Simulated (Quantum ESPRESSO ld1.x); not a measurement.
ld1.x (Quantum ESPRESSO 7.5) input

```
 &input
    atom='Am',
    iswitch=1,
    rel=1,
    lsd=1,
    dft='SLA-VWN',
    config='[Kr] 4d10 4f9',
    verbosity='high',
    prefix='ld1',
    max_out_wfc=37,
    file_charge='ld1.rho',
 /
```

Command: `OMP_NUM_THREADS=1 ld1.x < ld1.in > ld1.out`

Standard output:

```
     Program LD1 v.7.5 starts

     --------------------------- All-electron run ----------------------------

     scalar relativistic calculation

     atomic number is 95.00
     dft =SLA-VWN   lsd =1 sic =0 latt =0  beta=0.20 tr2=1.0E-14
     Exchange-correlation= SLA-VWN
                           (   1   2   0   0   0   0   0)
     mesh =2145 r(mesh) =  99.29777 a.u. xmin = -8.00 dx = 0.00800
     1 Ry =  13.60569312 eV, c = 137.03599908

     n l     nl                  e(Ry)          e(Ha)          e(eV)
     1 0     1S 1( 1.00)   -9342.313389948   -4671.156694974-127108.6490425
     2 0     2S 1( 1.00)   -1859.262199890    -929.631099945 -25296.5509269
     2 1     2P 1( 3.00)   -1545.759699189    -772.879849595 -21031.1321091
     3 0     3S 1( 1.00)    -555.923519869    -277.961759934  -7563.7248112
     3 1     3P 1( 3.00)    -469.467096038    -234.733548019  -6387.4252400
     4 0     4S 1( 1.00)    -219.034201401    -109.517100701  -2980.1121277
     4 1     4P 1( 3.00)    -189.663375849     -94.831687924  -2580.5016885
     3 2     3D 1( 5.00)    -398.903559727    -199.451779863  -5427.3594193
     4 2     4D 1( 5.00)    -162.285910349     -81.142955174  -2208.0122944
     4 3     4F 1( 7.00)    -135.093671268     -67.546835634  -1838.0430341
     1 0     1S 2( 1.00)   -9342.314762801   -4671.157381401-127108.6677211
     2 0     2S 2( 1.00)   -1859.227587870    -929.613793935 -25296.0800064
     2 1     2P 2( 3.00)   -1545.727887450    -772.863943725 -21030.6992883
     3 0     3S 2( 1.00)    -555.368719623    -277.684359812  -7556.1763693
     3 1     3P 2( 3.00)    -468.878510976    -234.439255488  -6379.4171323
     4 0     4S 2( 1.00)    -218.259390896    -109.129695448  -2969.5702937
     4 1     4P 2( 3.00)    -188.945508354     -94.472754177  -2570.7346036
     3 2     3D 2( 5.00)    -398.434038364    -199.217019182  -5420.9712557
     4 2     4D 2( 5.00)    -161.578244410     -80.789122205  -2198.3840088
     4 3     4F 2( 2.00)    -134.276284985     -67.138142493  -1826.9219272

     final scf error:  1.4E-15 reached in  31 iterations

     Etot =  -58949.966092 Ry,  -29474.983046 Ha, -802055.148255 eV
     Total magnetization:    5.00 Bohr mag.

     Ekin =   70744.093299 Ry,   35372.046650 Ha,  962522.423697 eV
     Encl = -144078.312977 Ry,  -72039.156488 Ha,-1960285.312039 eV
     Eh   =   15231.597363 Ry,    7615.798682 Ha,  207236.439495 eV
     Exc  =    -847.343778 Ry,    -423.671889 Ha,  -11528.699408 eV

     normalization and overlap integrals

     s(1S/1S) =  1.000000  <r> =   0.0130  <r2> =    0.0002  r(max) =   0.0076
     s(1S/2S) = -0.058820
     s(1S/3S) = -0.025703
     s(1S/4S) = -0.013530
     s(2S/2S) =  1.000000  <r> =   0.0545  <r2> =    0.0035  r(max) =   0.0459
     s(2S/3S) = -0.017048
     s(2S/4S) = -0.008517
     s(2P/2P) =  1.000000  <r> =   0.0513  <r2> =    0.0032  r(max) =   0.0397
     s(2P/3P) = -0.012710
     s(2P/4P) = -0.006129
     s(3S/3S) =  1.000000  <r> =   0.1405  <r2> =    0.0226  r(max) =   0.1298
     s(3S/4S) = -0.006363
     s(3P/3P) =  1.000000  <r> =   0.1454  <r2> =    0.0245  r(max) =   0.1340
     s(3P/4P) = -0.005246
     s(4S/4S) =  1.000000  <r> =   0.2958  <r2> =    0.0986  r(max) =   0.2843
     s(4P/4P) =  1.000000  <r> =   0.3165  <r2> =    0.1134  r(max) =   0.3055
     s(3D/3D) =  1.000000  <r> =   0.1323  <r2> =    0.0204  r(max) =   0.1097
     s(3D/4D) = -0.003913
     s(4D/4D) =  1.000000  <r> =   0.3213  <r2> =    0.1182  r(max) =   0.3030
     s(4F/4F) =  1.000000  <r> =   0.3028  <r2> =    0.1049  r(max) =   0.2562
     s(1S/1S) =  1.000000  <r> =   0.0130  <r2> =    0.0002  r(max) =   0.0076
     s(1S/2S) = -0.058822
     s(1S/3S) = -0.025722
     s(1S/4S) = -0.013508
     s(2S/2S) =  1.000000  <r> =   0.0545  <r2> =    0.0035  r(max) =   0.0459
     s(2S/3S) = -0.017060
     s(2S/4S) = -0.008503
     s(2P/2P) =  1.000000  <r> =   0.0513  <r2> =    0.0032  r(max) =   0.0397
     s(2P/3P) = -0.012720
     s(2P/4P) = -0.006116
     s(3S/3S) =  1.000000  <r> =   0.1404  <r2> =    0.0226  r(max) =   0.1298
     s(3S/4S) = -0.006359
     s(3P/3P) =  1.000000  <r> =   0.1453  <r2> =    0.0245  r(max) =   0.1340
     s(3P/4P) = -0.005241
     s(4S/4S) =  1.000000  <r> =   0.2961  <r2> =    0.0987  r(max) =   0.2843
     s(4P/4P) =  1.000000  <r> =   0.3168  <r2> =    0.1137  r(max) =   0.3055
     s(3D/3D) =  1.000000  <r> =   0.1322  <r2> =    0.0204  r(max) =   0.1088
     s(3D/4D) = -0.003907
     s(4D/4D) =  1.000000  <r> =   0.3219  <r2> =    0.1186  r(max) =   0.3030
     s(4F/4F) =  1.000000  <r> =   0.3036  <r2> =    0.1054  r(max) =   0.2562

     ------------------------ End of All-electron run ------------------------
```

Run on one thread of a shared host, so times are rough (Intel(R) Xeon(R) Processor @ 2.60GHz): 0.87 s of CPU time, 0.9 s wall, 31 iterations on 2145 mesh points.
